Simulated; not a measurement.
Correlation energies from several functionals, in hartree. Species: Rg [Rn] 5f14 6d10 7s1; Zn2+ [Ar] 3d10; Ar [Ar]; Yb2+ [Xe] 4f14; Os3+ [Xe] 4f14 5d5. Method: non-relativistic Kohn-Sham, PBE, spin-polarised, spherical densities, point nucleus; computed with a radial shooting solver on a logarithmic mesh with Libxc functionals. Every spin shell is full or empty, so the densities are truly spherical. Functionals are evaluated on that one density, not self-consistently.

[
 {"functional": "PW92", "Rg": "-12.087", "Zn2+": "-2.5728", "Ar": "-1.4238", "Yb2+": "-7.0468", "Os3+": "-7.6545"},
 {"functional": "VWN5", "Rg": "-12.133", "Zn2+": "-2.5852", "Ar": "-1.4302", "Yb2+": "-7.0766", "Os3+": "-7.6869"},
 {"functional": "PZ", "Rg": "-12.103", "Zn2+": "-2.5683", "Ar": "-1.4218", "Yb2+": "-7.0501", "Os3+": "-7.6538"},
 {"functional": "Chachiyo", "Rg": "-11.967", "Zn2+": "-2.5341", "Ar": "-1.3980", "Yb2+": "-6.9664", "Os3+": "-7.5664"},
 {"functional": "PBE", "Rg": "-7.3495", "Zn2+": "-1.3592", "Ar": "-0.70446", "Yb2+": "-4.0950", "Os3+": "-4.4717"},
 {"functional": "LYP", "Rg": "-6.1981", "Zn2+": "-1.3725", "Ar": "-0.75141", "Yb2+": "-3.6918", "Os3+": "-3.9629"},
 {"functional": "OP (B88)", "Rg": "-6.1180", "Zn2+": "-1.3342", "Ar": "-0.72581", "Yb2+": "-3.6192", "Os3+": "-3.8815"},
 {"functional": "TPSS", "Rg": "-7.3429", "Zn2+": "-1.3623", "Ar": "-0.70890", "Yb2+": "-4.0944", "Os3+": "-4.4674"},
 {"functional": "revTPSS", "Rg": "-7.3933", "Zn2+": "-1.3821", "Ar": "-0.72611", "Yb2+": "-4.1300", "Os3+": "-4.5029"},
 {"functional": "SCAN", "Rg": "-7.4014", "Zn2+": "-1.3645", "Ar": "-0.69195", "Yb2+": "-4.1500", "Os3+": "-4.5040"},
 {"functional": "r2SCAN", "Rg": "-7.4001", "Zn2+": "-1.3716", "Ar": "-0.69854", "Yb2+": "-4.1668", "Os3+": "-4.5184"},
 {"functional": "B95", "Rg": "-9.1889", "Zn2+": "-1.6308", "Ar": "-0.81605", "Yb2+": "-5.0830", "Os3+": "-5.5514"},
 {"functional": "Tao-Mo", "Rg": "-7.2214", "Zn2+": "-1.2967", "Ar": "-0.65019", "Yb2+": "-3.9984", "Os3+": "-4.3685"}
]

Run times: 5 timed runs behind this needed 0.12 to 0.35 s of wall time each (median 0.28 s), on one thread of Arm Neoverse V2. The hosts were shared with other jobs.
